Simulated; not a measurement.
Reactions of triethylaluminium (`C[CH2][Al]([CH2]C)[CH2]C`).

Calculated with an electronic-structure code (gas phase, PBE0-D4/def2-TZVP geometries, no zero-point term in ΔE). CBS: MP2 limit from def2 TZ/QZ plus the TZ coupled-cluster correction, frozen cores. This one scheme is used for every species, atoms too. Double bonds are as drawn, so ΔE can hold a change between cis and trans. Functionals use def2-TZVPP. No spin–orbit coupling; open shells (•) take unrestricted orbitals. Spin–orbit coupling would lower the free atoms: a little for Al, C. Bonds to Ge are less sure, by a few kJ/mol each and by 10 to 20 or more in all where they break to atoms, as the def2 sets lack core-valence functions. Scalar relativity is left out up to krypton. One conformer a species, not always the lowest.

```
                                                                                     reaction  CCSD(T)/CBS(def2) (kJ/mol)
             `C[CH2][Al]([CH2]C)[CH2]C` + `CCCCCCCC#N` → `C[CH2][AlH][CH2]C` + `CCCCCCCCCC#N`                           ?
                                 `C[CH2][Al]([CH2]C)[CH2]C` + H₂ → `C[CH2][AlH][CH2]C` + `CC`                           ?
                                     `C[CH2][Al]([CH2]C)[CH2]C` → `C[CH2][AlH][CH2]C` + `C=C`                         134
`C[CH2][Al]([CH2]C)[CH2]C` + `[OH][GeH]([F])[F]` → `CC[O][GeH]([F])[F]` + `C[CH2][AlH][CH2]C`                          77
                             `C[CH2][Al]([CH2]C)[CH2]C` + `SS` → `CCSS` + `C[CH2][AlH][CH2]C`                           ?
                              `C[CH2][Al]([CH2]C)[CH2]C` + HCl → `CCCl` + `C[CH2][AlH][CH2]C`                          44
                 `C[CH2][Al]([CH2]C)[CH2]C` + `C/C=C\C` → `C[CH2][AlH][CH2]C` + `C/C=C(\C)CC`                          17
               `C[CH2][Al]([CH2]C)[CH2]C` + `S[SiH2]Cl` → `CCS[SiH2]Cl` + `C[CH2][AlH][CH2]C`                          32
                                              `C[CH2][Al]([CH2]C)[CH2]C` → Al• + 6 C• + 15 H•                        8364
```

Problem. Fill in the missing values. (Best estimate.)

Solution. Computed: `C[CH2][Al]([CH2]C)[CH2]C` + `CCCCCCCC#N` → `C[CH2][AlH][CH2]C` + `CCCCCCCCCC#N`: +45.1 kJ/mol; `C[CH2][Al]([CH2]C)[CH2]C` + H₂ → `C[CH2][AlH][CH2]C` + `CC`: -31.4 kJ/mol; `C[CH2][Al]([CH2]C)[CH2]C` + `SS` → `CCSS` + `C[CH2][AlH][CH2]C`: +17.1 kJ/mol.

Largest T1 diagnostic: 0.018, for Al•.

Wall-clock times of runs on species here (2 to 30 atoms): PBE0-D4/def2-TZVPP single point (17 runs), 0.05 to 19 s each on 2 to 5 threads, plus one NVIDIA H100 GPU for 5 of the runs; CCSD(T)/def2-TZVPP single point (17 runs), 0.1 s to 17 min each on 2 to 5 threads, plus one NVIDIA H100 GPU for 6 of the runs; PBE0-D4/def2-TZVP relaxation (17 runs), 0.15 to 63 s each on 2 to 5 threads, plus one NVIDIA H100 GPU for 5 of the runs; PBE0-D4/def2-TZVP vibrational analysis (12 runs), 0.15 s to 5 min each on 2 to 4 threads, plus one NVIDIA H100 GPU for one of the runs. They ran on various AMD EPYC and Arm Neoverse processors (where recorded). Some hosts and some GPUs were shared with other jobs. The program was a development build.
